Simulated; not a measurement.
A set of 12 reactions (ligand exchange), with CCSD(T)/CBS values in kJ/mol:

| reaction | ΔE |
| --- | --- |
| `CO[Si](C)(N)O` + HBr → `C[Si](N)(O)Br` + CH₃OH | 2.0 |
| `CB[SiH]([SiH3])Cl` + NH₃ → `N[SiH]([SiH3])Cl` + `BC` | -65.2 |
| `CO[B](C)[AlH2]` + `OP[SiH3]` → `O[P]([AlH2])[SiH3]` + `CBOC` | -92.3 |
| `O[Si](O)(Cl)[SiH](Cl)Cl` + HCl → `O[Si](O)(Cl)Cl` + `Cl[SiH2]Cl` | -107.0 |
| `[OH][AlH][SiH2]P` + CH₃SH → `C[S][AlH][OH]` + `[SiH3]P` | -102.7 |
| `NBS` + `N[SiH](O)F` → `O[SiH](F)NBS` + NH₃ | 4.3 |
| `[NH2][SbH][OH]` + CH₃OH → `C[O][SbH][NH2]` + H₂O | -9.1 |
| `SC[SiH2][SeH]` + H₂S → `SC[SiH2]S` + H₂Se | -0.9 |
| `[CH3][Al]([I])[I]` + H–F → `[CH3][Al]([F])[I]` + HI | -23.5 |
| `O[SiH](F)[AlH2]` + `N[Si](O)(F)F` → `O[SiH](F)N[Si](O)(F)F` + `[AlH3]` | -98.7 |
| `B[SiH](F)[SeH]` + H–F → `B[SiH](F)F` + H₂Se | -58.0 |
| `B[SiH](C)C` + `O[SiH](O)[SiH3]` → `BO[SiH](O)[SiH3]` + `C[SiH2]C` | -166.2 |

Calculated with an electronic-structure code (gas phase, PBE0-D4/def2-TZVP geometries, no zero-point term in ΔE). CCSD(T)/CBS adds triple-zeta CCSD(T) − MP2 to the extrapolated MP2 energy (def2 sets, frozen cores). This one scheme is used for every species. Functionals use def2-TZVPP. B3LYP here is the variant with VWN-RPA as its local correlation; programs differ in this. Elements past krypton have def2 core potentials. For Br, I, Sb, Se outer-core shells are correlated without core-valence functions, which leaves a few kJ/mol of doubt a bond. Scalar relativity is left out up to krypton. Each species was taken in one conformer, which may not be the lowest. Close contacts that the SMILES don't draw, and that count in the energies: Se···B 2.25 Å in `B[SiH](F)[SeH]`.

Question: Give the mean, mean absolute and largest difference (level minus CCSD(T)/CBS, kJ/mol) for: PBE-D4, r2SCAN-D4, B3LYP-D4, B2PLYP, r2SCAN, PBE0, B3LYP, SCS-MP2/def2-TZVPP, CCSD/def2-TZVPP, CCSD(T)/def2-TZVPP, MP2/def2-QZVPP, SCS-MP2/def2-QZVPP, HF/CBS(def2), MP2/CBS(def2). (Best estimate.)

Answer: The calculation gave: 
```csv
level,mean,mean absolute,largest
PBE-D4,9.2,11.4,39.4
r2SCAN-D4,0.6,3.6,13.3
B3LYP-D4,-0.4,3.9,-12.6
B2PLYP,-2.8,5.0,-14.6
r2SCAN,0.3,4.0,11.9
PBE0,5.3,7.3,18.8
B3LYP,-1.6,7.1,-21.6
SCS-MP2/def2-TZVPP,-4.1,4.9,-11.7
CCSD/def2-TZVPP,-1.7,4.3,-16.7
CCSD(T)/def2-TZVPP,-0.3,2.4,-7.5
MP2/def2-QZVPP,-2.6,5.4,10.4
SCS-MP2/def2-QZVPP,-4.3,4.7,-11.7
HF/CBS(def2),-13.0,17.3,-88.0
MP2/CBS(def2),-2.2,6.3,12.8
```

The largest T1 diagnostic in the set is 0.014, for `[OH][AlH][SiH2]P` (customary mark 0.02).

CCSD(T)/CBS is a level of theory with its own doubt, and the functionals carry their triple-zeta basis error, so these figures describe this set and don't rank the functionals.

Wall-clock times of runs on species here (2 to 15 atoms): PBE-D4/def2-TZVPP single point (44 runs), 0.2 to 12 s each on 2 to 4 threads, plus one NVIDIA H100 GPU for 3 of the runs; r2SCAN-D4/def2-TZVPP single point (44 runs), 0.45 to 16 s each on 2 to 4 threads, plus one NVIDIA H100 GPU for 3 of the runs; MP2/def2-QZVPP single point (29 runs), 3.9 to 39 s each on 2 to 4 threads, plus one NVIDIA H100 GPU for 4 of the runs; PBE0-D4/def2-TZVP vibrational analysis (34 runs), 0.8 s to 3.7 min each on 2 to 4 threads, plus one NVIDIA H100 GPU for one of the runs. They ran on various AMD EPYC, Arm Neoverse and Intel Xeon processors (where recorded). Some hosts and some GPUs were shared, so the times are rough. The program was a development build.
